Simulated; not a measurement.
Compare A (`C[SiH](O)[SiH2]O`) with its isomer B (`C[Si](O)(O)[SiH3]`).

Program: an electronic-structure code. Geometries: PBE0-D4/def2-TZVP. ΔE: electronic, gas phase. CCSD(T)/CBS adds triple-zeta CCSD(T) − MP2 to the extrapolated MP2 energy (def2 sets, frozen cores). DFT in def2-TZVPP. Each species was taken in one conformer, which may not be the lowest.

A:

Z-matrix (Å, degrees):
```
C
Si 1 1.861
H 1 1.093 2 110.6
H 1 1.093 2 110.2 3 -119.3
H 1 1.092 2 111.2 3 120.6
O 2 1.656 1 108.8 3 177.2
Si 2 2.354 1 114.6 3 -66.5
H 2 1.494 1 108.7 3 56.6
H 6 0.961 2 114.6 1 145.5
O 7 1.667 2 100.3 1 -139.8
H 7 1.493 2 115.3 1 101.1
H 7 1.495 2 113.9 1 -22.1
H 10 0.958 7 118.3 2 178.8
```

B:

Z-matrix (Å, degrees):
```
C
Si 1 1.866
H 1 1.094 2 111.0
H 1 1.093 2 110.5 3 119.8
H 1 1.094 2 111.5 3 -120.5
O 2 1.643 1 112.3 3 -61.3
O 2 1.655 1 109.3 3 56.5
Si 2 2.347 1 111.8 3 -179.5
H 6 0.959 2 117.2 1 77.0
H 7 0.958 2 117.6 1 33.8
H 8 1.489 2 111.3 1 58.8
H 8 1.487 2 111.5 1 -179.6
H 8 1.492 2 109.5 1 -60.0
```

(1) Which is lower in electronic energy at CCSD(T)/CBS, and by how much? (Estimate.)

(2) Give E(B) − E(A) in kJ/mol with CCSD(T)/def2-TZVPP, MP2/def2-TZVPP, HF/def2-TZVPP, B2PLYP, PBE0-D4, PBE-D4, CCSD/def2-TZVPP. (An estimate is asked.)

Largest T1 diagnostic: 0.012.

## Answers

(1) The calculation gave: B, by 28.8 kJ/mol.

(2) Computed: CCSD(T)/def2-TZVPP -29.8, MP2/def2-TZVPP -28.2, HF/def2-TZVPP -27.4, B2PLYP -27.4, PBE0-D4 -28.9, PBE-D4 -28.2, CCSD/def2-TZVPP -29.4. None reverses the order clearly.

Wall times of runs on species here (13 atoms): PBE-D4/def2-TZVPP single point (2 runs), 3 to 3.9 s each on 2 to 4 threads, plus one NVIDIA H100 GPU for one of the runs; CCSD(T)/def2-TZVPP single point (2 runs), 13 s to 4.4 min each on 2 to 4 threads, plus one NVIDIA H100 GPU for one of the runs. They ran on AMD EPYC 7R13 or Arm Neoverse V2. The hosts and some GPUs were shared, so the times are rough. The program was a development build.
